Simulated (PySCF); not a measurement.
PySCF input (M06-L/def2-TZVPD):

```python
from pyscf import gto, scf, dft

mol = gto.M(
    atom='''
    O    -1.15161499   -0.07022744    0.13970715
    H    -0.08967288   -0.05079669   -0.00592283
    H    -1.49646346    0.62980952    0.72351125
    H    -1.54047564   -0.93729943    0.35255106
    O     1.31227691    0.15945957   -0.17069134
    H     1.84131658   -0.35557039   -0.82226602
    ''',
    basis='def2-tzvpd',
    charge=1,
    spin=1,
    verbose=4,
)

mf = dft.UKS(mol, xc='m06l').density_fit(auxbasis='def2-universal-jkfit')
mf.grids.level = 4
mf.conv_tol = 1e-9
mf.max_cycle = 100
mf.max_memory = 1500
mf.kernel()
if not mf.converged:
    mf = mf.newton()
    mf.kernel(mf.make_rdm1())
for _ in range(2):
    mo, _, stable, _ = mf.stability(return_status=True)
    if stable:
        break
    mf.kernel(mf.make_rdm1(mo, mf.mo_occ))
mf.analyze()
```

End of the output:

```
Extra cycle  E= -152.514328713173  delta_E= -9.21e-12  |g|= 1.51e-05  |ddm|= 1.39e-05
converged SCF energy = -152.514328713173  <S^2> = 0.7553684  2S+1 = 2.0053612
uhf_internal: lowest eigs of H = [0.59745186 0.65536589 0.70840347]
<class 'pyscf.df.df_jk.DFUKS'> wavefunction is stable in the internal stability analysis
**** SCF Summaries ****
Total Energy =                        -152.514328713173342
Nuclear Repulsion Energy =              39.084182520381141
One-electron Energy =                 -281.321491866566419
Two-electron Energy =                   89.722980633011929
Two-electron Coulomb Energy =          108.053861304633884
DFT Exchange-Correlation Energy =      -18.330880671621962
HOMO-LUMO gap [eV] =                     2.757049680462983
**** MO energy ****
                             alpha | beta                alpha | beta
MO #1   energy= -19.3150060481539  | -19.3152007226835  occ= 1 | 1
MO #2   energy= -19.3023756107349  | -19.2779119458919  occ= 1 | 1
MO #3   energy= -1.33986470063756  | -1.33957217159742  occ= 1 | 1
MO #4   energy= -1.26239732722293  | -1.16050118496483  occ= 1 | 1
MO #5   energy= -0.827577491858027 | -0.827322469035364 occ= 1 | 1
MO #6   energy= -0.822733132302291 | -0.820560292946788 occ= 1 | 1
MO #7   energy= -0.702315316014705 | -0.6735807193608   occ= 1 | 1
MO #8   energy= -0.636255039522545 | -0.621644036501763 occ= 1 | 1
MO #9   energy= -0.621332699073331 | -0.543722754419782 occ= 1 | 1
MO #10  energy= -0.577027367573605 | -0.442403046616711 occ= 1 | 0
MO #11  energy= -0.218251811344714 | -0.217321408140926 occ= 0 | 0
MO #12  energy= -0.163618501973847 | -0.1626408167152   occ= 0 | 0
MO #13  energy= -0.145441231421501 | -0.14580052527785  occ= 0 | 0
MO #14  energy= -0.110214433279635 | -0.104575734592167 occ= 0 | 0
MO #15  energy= -0.0887763066514684 | -0.0888869409325668 occ= 0 | 0
MO #16  energy= -0.087066523915287 | -0.0854218725418922 occ= 0 | 0
MO #17  energy= -0.0591893208513952 | -0.0518931314576694 occ= 0 | 0
MO #18  energy= -0.0465114856253237 | -0.0464277281376598 occ= 0 | 0
MO #19  energy= -0.0398316639151642 | -0.0347378352729805 occ= 0 | 0
MO #20  energy= -0.0272443719212141 | -0.0244836915939468 occ= 0 | 0
MO #21  energy= -0.0227476091984015 | -0.0209714678455562 occ= 0 | 0
MO #22  energy= 0.0089142082083076 | 0.00981175047447477 occ= 0 | 0
MO #23  energy= 0.0206379270030715 | 0.0205993712464088 occ= 0 | 0
MO #24  energy= 0.0476876377614199 | 0.0474823085453885 occ= 0 | 0
MO #25  energy= 0.0530344171201301 | 0.0538391727064172 occ= 0 | 0
MO #26  energy= 0.0650509557019703 | 0.0653352247986758 occ= 0 | 0
MO #27  energy= 0.0777482001551155 | 0.077507956175992  occ= 0 | 0
MO #28  energy= 0.0941221321518743 | 0.0882067395749793 occ= 0 | 0
MO #29  energy= 0.12127929514112   | 0.121264303374726  occ= 0 | 0
MO #30  energy= 0.128457867420697  | 0.125782233852704  occ= 0 | 0
MO #31  energy= 0.129428450326139  | 0.128979803004771  occ= 0 | 0
MO #32  energy= 0.141729008203587  | 0.137428572536532  occ= 0 | 0
MO #33  energy= 0.169448534524618  | 0.166763969536959  occ= 0 | 0
MO #34  energy= 0.210525848118711  | 0.204824575426488  occ= 0 | 0
MO #35  energy= 0.240121158902551  | 0.230558438204027  occ= 0 | 0
MO #36  energy= 0.253662083845984  | 0.251598622414104  occ= 0 | 0
MO #37  energy= 0.262087478880294  | 0.257917880682273  occ= 0 | 0
MO #38  energy= 0.277265873049144  | 0.273938099004841  occ= 0 | 0
MO #39  energy= 0.282482898120455  | 0.282947166932226  occ= 0 | 0
MO #40  energy= 0.304624494751912  | 0.3052539216159    occ= 0 | 0
MO #41  energy= 0.34023975002525   | 0.339072601439448  occ= 0 | 0
MO #42  energy= 0.343235598561001  | 0.343719962893922  occ= 0 | 0
MO #43  energy= 0.359782529244498  | 0.358020890034648  occ= 0 | 0
MO #44  energy= 0.391964247894036  | 0.392528057751419  occ= 0 | 0
MO #45  energy= 0.453203032187704  | 0.452512967490026  occ= 0 | 0
MO #46  energy= 0.458652024089892  | 0.461909183737045  occ= 0 | 0
MO #47  energy= 0.490577259965956  | 0.49203287658128   occ= 0 | 0
MO #48  energy= 0.500696620770502  | 0.505767025480708  occ= 0 | 0
MO #49  energy= 0.517403884049169  | 0.51603942141317   occ= 0 | 0
MO #50  energy= 0.528009134753864  | 0.542521496170693  occ= 0 | 0
MO #51  energy= 0.560860254821764  | 0.567346427190303  occ= 0 | 0
MO #52  energy= 0.656047029219029  | 0.659664067804684  occ= 0 | 0
MO #53  energy= 0.673222442234921  | 0.674508667743879  occ= 0 | 0
MO #54  energy= 0.746910939829168  | 0.749186544635897  occ= 0 | 0
MO #55  energy= 0.766595113697719  | 0.775109036156981  occ= 0 | 0
MO #56  energy= 0.879845672586733  | 0.896467418498098  occ= 0 | 0
MO #57  energy= 1.29230355844949   | 1.29760546267835   occ= 0 | 0
MO #58  energy= 1.313395724042     | 1.3137326437213    occ= 0 | 0
MO #59  energy= 1.33210170593644   | 1.33223249341354   occ= 0 | 0
MO #60  energy= 1.33417371616804   | 1.33404558791323   occ= 0 | 0
MO #61  energy= 1.3706209666633    | 1.37474034134036   occ= 0 | 0
MO #62  energy= 1.41708592970792   | 1.42980833041396   occ= 0 | 0
MO #63  energy= 1.43557757293948   | 1.4448509365291    occ= 0 | 0
MO #64  energy= 1.44896429983471   | 1.47861194778405   occ= 0 | 0
MO #65  energy= 1.45841873054394   | 1.48699896799112   occ= 0 | 0
MO #66  energy= 1.50741907292308   | 1.51560422173783   occ= 0 | 0
MO #67  energy= 1.63507809589108   | 1.63623585680099   occ= 0 | 0
MO #68  energy= 1.67456474325458   | 1.67992711796417   occ= 0 | 0
MO #69  energy= 1.71918802088805   | 1.72151114726366   occ= 0 | 0
MO #70  energy= 1.84588350632993   | 1.86353847078923   occ= 0 | 0
MO #71  energy= 1.87434019890937   | 1.88153350012998   occ= 0 | 0
MO #72  energy= 1.99071427805503   | 1.9923774792442    occ= 0 | 0
MO #73  energy= 2.12650022156302   | 2.12842649682713   occ= 0 | 0
MO #74  energy= 2.16067749909254   | 2.15326815974794   occ= 0 | 0
MO #75  energy= 2.24255651675102   | 2.22263565545045   occ= 0 | 0
MO #76  energy= 2.30355989604195   | 2.30015934714018   occ= 0 | 0
MO #77  energy= 2.43783428306956   | 2.42968247446908   occ= 0 | 0
MO #78  energy= 2.48223985957712   | 2.48127650835125   occ= 0 | 0
MO #79  energy= 2.50825559431496   | 2.52370489210385   occ= 0 | 0
MO #80  energy= 2.54192243685991   | 2.54386167566584   occ= 0 | 0
MO #81  energy= 2.56411870484825   | 2.56696607727539   occ= 0 | 0
MO #82  energy= 2.58631248549022   | 2.62698101954306   occ= 0 | 0
MO #83  energy= 2.71687194586401   | 2.72154582914621   occ= 0 | 0
MO #84  energy= 2.81602016239806   | 2.81156507527933   occ= 0 | 0
MO #85  energy= 2.84441137457234   | 2.84462580245805   occ= 0 | 0
MO #86  energy= 3.19215153025145   | 3.19345062897891   occ= 0 | 0
MO #87  energy= 3.56248199490972   | 3.56303198414084   occ= 0 | 0
MO #88  energy= 3.61508025086076   | 3.60704821136377   occ= 0 | 0
MO #89  energy= 3.75837401831601   | 3.75876358170604   occ= 0 | 0
MO #90  energy= 4.01834109528659   | 4.02957303896908   occ= 0 | 0
MO #91  energy= 4.90905822993281   | 4.95145703810179   occ= 0 | 0
MO #92  energy= 4.91388032043345   | 4.98056731412562   occ= 0 | 0
MO #93  energy= 4.9243822327543    | 4.99617424285717   occ= 0 | 0
MO #94  energy= 5.11461932007848   | 5.1358311248011    occ= 0 | 0
MO #95  energy= 5.12827463042182   | 5.15766368778871   occ= 0 | 0
MO #96  energy= 5.19116649990527   | 5.23542697878127   occ= 0 | 0
MO #97  energy= 5.22675477811868   | 5.25714326279341   occ= 0 | 0
MO #98  energy= 5.27872503143738   | 5.28363331433905   occ= 0 | 0
MO #99  energy= 5.29795964839068   | 5.30341838758617   occ= 0 | 0
MO #100 energy= 5.39702947330614   | 5.3998854294863    occ= 0 | 0
MO #101 energy= 5.75163352677251   | 5.75161865675173   occ= 0 | 0
MO #102 energy= 5.82120425035618   | 5.82139797909424   occ= 0 | 0
MO #103 energy= 5.95874348991029   | 5.98240331505149   occ= 0 | 0
MO #104 energy= 6.13109906369418   | 6.17989934938494   occ= 0 | 0
[...]
```

It need not be the lowest isomer of its formula.
